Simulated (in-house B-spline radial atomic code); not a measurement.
Inner levels of roentgenium as electrons are removed. A shift is the extra binding of the orbital against the neutral atom ([Rn] 5f14 6d10 7s1). Computed with a radial B-spline atomic code at the basis-set limit: non-relativistic Hartree-Fock, average of the configuration, point nuclei.

For ions that NIST doesn't list, the configuration is carried over from the isoelectronic series.

This level leaves out relativity, spin-orbit splitting included, which matters for heavy ions.

```csv
ion,configuration,shift of 3p (eV),shift of 3s (eV),shift of 4f (eV),radius of 3p (bohr),radius of 3s (bohr),radius of 4f (bohr),Σ<r²> (bohr²),change of density at nucleus (bohr⁻³)
Rg27+,[Xe] 4f14 5d10 5f4 6s2,728.83,728.62,712.56,0.13098,0.13861,0.25104,12.859,669.2
Rg28+,[Xe] 4f14 5d10 5f3 6s2,774.85,774.6,756.58,0.13097,0.1386,0.2508,12.315,724.21
Rg29+,[Xe] 4f14 5d10 5f2 6s2,?,?,?,?,?,?,?,?
Rg30+,[Xe] 4f14 5d10 5f1 6s2,869.43,869.1,846.83,0.13094,0.13858,0.25028,11.28,838.07
Rg31+,[Xe] 4f14 5d10 5f1 6s1,?,?,?,?,?,?,?,?
Rg32+,[Xe] 4f14 5d10 5f1,936.55,935.73,912.33,0.13094,0.13858,0.25006,9.3686,-5.35
Rg33+,[Xe] 4f14 5d10,986.13,985.24,959.48,0.13092,0.13857,0.24977,8.9198,30.239
Rg34+,[Xe] 4f14 5d9,?,?,?,?,?,?,?,?
Rg35+,[Xe] 4f14 5d8,1089.87,1088.56,1057.88,0.13088,0.13853,0.24914,8.1098,125.55
Rg36+,[Xe] 4f14 5d7,1142.67,1141.14,1107.87,0.13086,0.13851,0.24881,7.7181,174.8
Rg37+,[Xe] 4f14 5d6,1196.08,1194.33,1158.39,0.13084,0.13849,0.24847,7.335,225.07
Rg38+,[Xe] 4f14 5d5,1250.11,1248.12,1209.43,0.13081,0.13847,0.24813,6.9601,276.43
Rg39+,[Xe] 4f14 5d4,1304.75,1302.51,1260.98,0.13079,0.13844,0.24778,6.5932,328.82
Rg40+,[Xe] 4f14 5d3,1360,1357.5,1313.05,0.13076,0.13842,0.24742,6.234,382.25
Rg41+,[Xe] 4f14 5d2,1415.85,1413.09,1365.63,0.13074,0.1384,0.24706,5.8822,436.74
```

Fill in the row of Rg29+.

shift of 3p (eV): 821.71; shift of 3s (eV): 821.43; shift of 4f (eV): 801.34; radius of 3p (bohr): 0.13096; radius of 3s (bohr): 0.13859; radius of 4f (bohr): 0.25055; Σ<r²> (bohr²): 11.789; change of density at nucleus (bohr⁻³): 780.5.

Fill in the row of Rg31+.

shift of 3p (eV): 902.79; shift of 3s (eV): 902.22; shift of 4f (eV): 879.39; radius of 3p (bohr): 0.13094; radius of 3s (bohr): 0.13858; radius of 4f (bohr): 0.25018; Σ<r²> (bohr²): 10.313; change of density at nucleus (bohr⁻³): 423.54.

Fill in the row of Rg34+.

shift of 3p (eV): 1037.69; shift of 3s (eV): 1036.59; shift of 4f (eV): 1008.41; radius of 3p (bohr): 0.1309; radius of 3s (bohr): 0.13855; radius of 4f (bohr): 0.24946; Σ<r²> (bohr²): 8.5102; change of density at nucleus (bohr⁻³): 77.373.

Run times: 16 timed runs behind this needed 0.06 to 0.24 s of wall time each (median 0.12 s), on one thread (processor not recorded).
